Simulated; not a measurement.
**Reading a saddle point**

A first-order saddle point of CH₆GaNO, closed shell, PBE0-D4/def2-TZVP, with one imaginary mode of 595i cm⁻¹:

```xyz
10
angstrom
Ga -0.0491 0.4384 -0.1017
O -1.0248 -1.3050 -0.6850
N -0.9543 0.9272 -1.5132
H -1.3034 -0.4991 -1.3852
C 1.0851 0.1851 1.4448
H -0.5456 -1.9979 -1.1466
H -1.1152 1.8647 -1.8478
H 1.8792 -0.5259 1.2110
H 0.4918 -0.2152 2.2681
H 1.5363 1.1275 1.7553
```

Program: an electronic-structure code. Basis: def2-TZVPP and def2-QZVPP. Cores are frozen in the correlated methods. Filled d shells of the heavier atoms are correlated. The def2 sets are not built for correlating such inner shells, so the correlated values are less sure here. Extrapolation: Hartree–Fock as exp(−7.88 √X), correlation as X^−2.97.

Problem. Which contacts change along the imaginary mode, and what lies on either side? (A judgement: the text doesn't fix the answer.)

Solution. Computed: The step is CH₆GaNO ([CH3][Ga]([NH2])[OH]) → CH₄GaN ([CH3][Ga][NH]) + H₂O (still joined by a long Ga–O bond), with the molecules in contact on both sides. Shortening one way: O2–H4; lengthening the same way: Ga1–O2, N3–H4.
```tsv
pair	one side (Å)	saddle (Å)	other side (Å)
O2–H4	3.11	1.10	1.01
Ga1–O2	1.80	2.08	2.18
N3–H4	1.01	1.47	1.75
```

Problem. Which side is lower, and how far does the saddle lie above each? (To be estimated.)

Solution. By the calculation: The side with Ga1–O2, N3–H4 short is lower by 51.76 kcal/mol; the saddle lies 53.82 kcal/mol above it and 2.06 kcal/mol above the other (CCSD(T) at an estimated basis limit (MP2 extrapolated from triple and quadruple zeta, plus CCSD(T) − MP2 in triple zeta); electronic energies).

No T1 diagnostic of these runs exceeds 0.019.

Labels in which every atom is bracketed show which atoms are joined, not bond orders.

For scale, one of the runs: CCSD(T)/def2-TZVPP, 225 basis functions, launched by `dft run in.yaml --threads 4 --pin off --events-out ev --progress --plain --max-ram 9574MiB`. Hardware: 4 CPU threads of an Arm Neoverse V1, shared host. Wall time 2.3 min; peak host memory 3.8 GiB.
